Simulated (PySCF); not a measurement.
**Electron correlation in At (astatine, neutral)**

[Xe] 4f14 5d10 6s2 6p5, 2P determinant. Calculation: PySCF 2.14, in aug-cc-pVTZ-PP with one added diffuse shell each of d, f type with ECP60MDF (6s5p5d3f, 67 functions); scalar relativity through the core potential. Frozen: 5s2 5p6 5d10; 7 electrons correlated.

```tsv
level	correlation energy (mhartree)
CCSD	-116.77
(T)	-3.64
CCSD(T)	-120.41
```

Diagnostics: T1 = 0.0068, D1 = 0.0171, largest double amplitude 0.029.

Task: Is a single reference adequate?

Result: Yes, within this model without spin-orbit coupling: T1 lies below 0.03 and no double amplitude reaches 0.07.
